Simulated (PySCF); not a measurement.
Vertical ionisation from total energies

System: C$_{3}$H$_{9}$In (SMILES [CH3][In]([CH3])[CH3]), singlet, at a GFN2-xTB geometry (such geometries of metal compounds can be far from the true shape) (all electrons, no relativity). Level: B3LYP/STO-3G (PySCF). Sums are taken with unrounded values, so a last digit can differ.

Total energies at one geometry, open shells unrestricted:

```
state                           E (Eh)
-------------------------  -----------
charge +0, multiplicity 1  -5803.18785
charge +1, multiplicity 2  -5802.93767
```

The neutral's highest filled level lies at -3.98 eV.

### Question
Work out the vertical ionisation energy and compare with the orbital energy.

### Answer
IP = E(+1) - E(0) = 0.25018 Eh × 27.2114 eV/Eh = 6.81 eV. The orbital estimate -ε(HOMO) = 3.98 eV lies 2.83 eV below this method's own energy difference; for the exact functional the two agree, and approximate functionals with little or no exact exchange put the level too high. All are values of this method in this basis, for the states on which the SCF converged; none is measured.
